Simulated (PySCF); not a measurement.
Computed IR spectrum (relative IR intensity) of a molecule C₂H₄N₂OSi. Geometry optimised at B3LYP-D3(BJ)/def2-SVP. One conformer was computed; it need not be the lowest. These are B3LYP-D3(BJ)/def2-SVP run with PySCF values and carry that method's errors. Frequencies are harmonic and unscaled.

ν (cm⁻¹): 172 (m), 300 (m), 423 (m), 533 (m), 636 (m), 720 (w), 751 (w), 766 (m), 848 (s), 869 (s), 895 (m), 915 (s), 956 (vs), 1329 (w), 1641 (m), 1699 (w), 2313 (s), 3058 (w), 3072 (m), 3877 (s) (against the strongest line: vs over 80 %, s over 45 %, m over 15 %, w over 4 %, vw less)

**Question.** Which molecule gave these data?
A) O[SiH]1N=CC=N1
B) C1=NC=N[SiH2]O1
C) N#C/C=N/[SiH2]O
D) N#C/N=C\[SiH2]O

**Answer.** A, O[SiH]1N=CC=N1
